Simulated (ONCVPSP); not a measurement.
# francium (Fr): excitation energies, all-electron against ONCV

ONCVPSP 4.0.1 input, shortened (lines: element, Z, core and valence counts, functional; n l f; lmax; l rc ep ncon nbas qcut; lloc lpopt rc5 dvloc0; l nproj debl; icmod fcfact rcfact), LDA (Perdew-Wang 92), scalar-relativistic:

```
  Fr 87.00   13    3  -001012      upf
    1    0    2.00
    2    0    2.00
    2    1    6.00
    3    0    2.00
    3    1    6.00
    3    2   10.00
    4    0    2.00
    4    1    6.00
    4    2   10.00
    4    3   14.00
    5    0    2.00
    5    1    6.00
    5    2   10.00
    6    0    2.00
    6    1    6.00
    7    0    1.00
    2
    0    3.25    0.00    4    7    3.80
    1    3.25    0.00    4    7    5.40
    2    3.10    0.02    4    7    2.80
    4    5    2.45    0.00
    0    2    1.00
    1    2    1.00
    2    2    2.70
    3    4.75    1.65
```

In the d channel the program set the typed energies aside and used 0.050, 2.750 Ha.

Energies are relative to the spin-unpolarised reference configuration 6s2 6p6 7s1; without spin polarisation the order of configurations can differ from experiment.

```csv
valence configuration,charge,ΔE all-electron (eV),error AE − PS (meV)
6s2 6p6 7s0,+1,4.190,-2.4
6s2 6p6 7s0 7p1,0,1.728,-1.3
6s2 6p5 7s1,+1,16.446,-49
```

(1) What are ΔE and the potential's error for 6s2 6p6 7s0.5?

## Answers

(1) ΔE = 1.626 eV all-electron; the error (AE − PS) is -0.4 meV.

Timing: the ONCVPSP run behind this needed 5.1 s on one thread (processor not recorded).
